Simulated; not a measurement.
One change: `C=[N][AlH][SiH3]` becomes `C=[N][AlH][SiH2]Br`.

PBE0-D4/def2-TZVP geometries, multiplicity 1. Each molecule was computed in one conformer, which needn't be the lowest.

Scalar relativity is left out up to krypton.

```
                                          property  `C=[N][AlH][SiH3]`
                LUMO energy (PBE0/def2-TZVPP) / eV               -1.19
           HOMO–LUMO gap (ωB97M-V/def2-TZVPP) / eV                9.62
  size of the dipole moment (B3LYP/def2-TZVPP) / D                1.67
               HOMO–LUMO gap (PBE/def2-TZVPP) / eV                3.47
size of the dipole moment (ωB97M-V/def2-TZVPP) / D                1.72
    zero-point energy (PBE0-D4/def2-TZVP) / kJ/mol               160.8
```

(1) Give the same properties after the change, and the shifts. (Best estimate.)

Results:

(1) Computed: 
```
                                          property  `C=[N][AlH][SiH2]Br`  shift
                LUMO energy (PBE0/def2-TZVPP) / eV                 -1.40  -0.21
           HOMO–LUMO gap (ωB97M-V/def2-TZVPP) / eV                  9.52  -0.10
  size of the dipole moment (B3LYP/def2-TZVPP) / D                  1.76   0.09
               HOMO–LUMO gap (PBE/def2-TZVPP) / eV                  3.47   0.00
size of the dipole moment (ωB97M-V/def2-TZVPP) / D                  1.83   0.11
    zero-point energy (PBE0-D4/def2-TZVP) / kJ/mol                 145.5  -15.3
```

With PBE0 the HOMO falls by 0.12 eV and the LUMO falls by 0.21 eV, so the gap narrows by about 0.09 eV. PBE moves the HOMO by -0.13 eV and ωB97M-V by -0.12 eV. Dipoles are sizes alone; their direction can turn.

B3LYP here is the variant with VWN-RPA as its local correlation; programs differ in this.

Spin–orbit coupling is left out; it splits and shifts lone-pair levels of the heavy atoms by tenths of an eV.

Positive LUMOs are unbound, so they and the gaps depend on the basis.

Wall times of runs on species here (10 atoms): PBE0-D4/def2-TZVPP single point (2 runs), 2.9 to 4.8 s each; B97M-V/def2-TZVPP single point (2 runs), 9 to 14 s each; wB97M-V/def2-TZVPP single point (2 runs), 11 to 16 s each; PBE0-D4/def2-TZVP relaxation (2 runs), 79 s to 3.9 min each; PBE0-D4/def2-TZVP vibrational analysis (2 runs), 2.1 to 3.6 min each. They ran on 2 to 4 threads of Intel Xeon 6975P-C (where recorded). Some hosts were shared with other jobs. The program was a development build.
